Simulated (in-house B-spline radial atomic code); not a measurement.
**Removing one electron from the mendelevium ion Md⁶⁵⁺**

Closed shell [Ar] 3d10 4s2 4p6. Computed with an all-electron radial atomic-structure program (B-spline basis): Koopmans values of Dirac-Hartree-Fock plus a diagonal self-energy, in second order or with its direct term screened (direct RPA, with the hole-particle interaction, or full time-dependent Hartree-Fock), linearised in energy; no-pair Dirac-Coulomb Hamiltonian, finite nucleus. Shifts add to the Koopmans value (the ΔSCF shift is orbital relaxation alone); the final value takes TDHF screening with Breit and QED.

Command:
```bash
python run_mb.py task.json out
```
Settings (nuclear radius in fm, box in bohr, cutoff in hartree):
```
basis_form          2
Z                   101
core_configuration  [Ar] 3d10 4s2 4p6
rms_radius          5.89206
mass_number         258
speed_of_light      137.036
box_radius          2.119
lmax                7
intervals           55
virtual_cutoff      40804.0
```

Run time, properties included: 21 s on 1 thread of Arm Neoverse V2 (shared host).

Energies in eV:

```csv
subshell,Koopmans,ΔSCF shift,second order,direct RPA,hole-particle,TDHF,Breit + QED,final
4p3/2,4724.58,-0.699,?,?,?,?,?,?
```

Q: What does the self-energy do to 4p3/2?

A: It shifts the removal energy by 1.991 eV in second order, 1.617 with direct RPA, 1.744 with the hole-particle term and 1.809 with TDHF screening (quasi-particle weight 0.996); Breit and QED add -6.075 eV. The final value is 4720.31 eV, against 4720 ± 30 eV (NIST, tabulated theory).
